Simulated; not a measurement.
`CSBO` + CH₃OH → `COBO` + CH₃SH  (ligand exchange at a B–S bond)

Program: an electronic-structure code. Geometries: PBE0-D4/def2-TZVP. ΔE: electronic, gas phase. CBS: MP2 limit from def2 TZ/QZ plus the TZ coupled-cluster correction, frozen cores. This one scheme is used for every species. Functionals use def2-TZVPP. B3LYP here is the variant with VWN-RPA as its local correlation; programs differ in this. One conformer a species, not always the lowest.

```
         level  ΔE (kJ/mol)
      B3LYP-D4        -70.6
MP2/def2-TZVPP        -65.9
```

Problem. What does CCSD(T)/CBS give? (Estimate.)

Solution. The calculation gave: -66.9 kJ/mol. The listed levels differ from it by -3.7, 1.0 kJ/mol.

Largest T1 diagnostic among the species: 0.013.

At CCSD(T), def2-SVP lies −13.9 kJ/mol from the extrapolated value and def2-TZVPP −2.4 kJ/mol. From BLYP to BHLYP (50 % exact exchange), in def2-TZVPP and without D4, ΔE moves by −7.0 kJ/mol. Leaving LDA and LC-ωPBE aside and taking each functional with its dispersion term where it has one, the values, not all of them listed here, spread over 20.6 kJ/mol, from CAM-B3LYP-D4 to revPBE-D4. LDA lies −6.1 kJ/mol from PBE without D4.

CCSD(T)/CBS has its own doubt, a few kJ/mol and more with outer-core shells, so smaller differences from it don't rank the levels.

Wall times of runs on species here (6 to 9 atoms): revPBE-D4/def2-TZVPP single point (4 runs), 0.3 to 1.8 s each; PBE0-D4/def2-TZVP vibrational analysis (4 runs), 7.5 s to 1.7 min each. They ran on 2 to 4 threads of Arm Neoverse V2 or Intel Xeon 6975P-C (where recorded). Some hosts were shared, so the times are rough. The program was a development build.
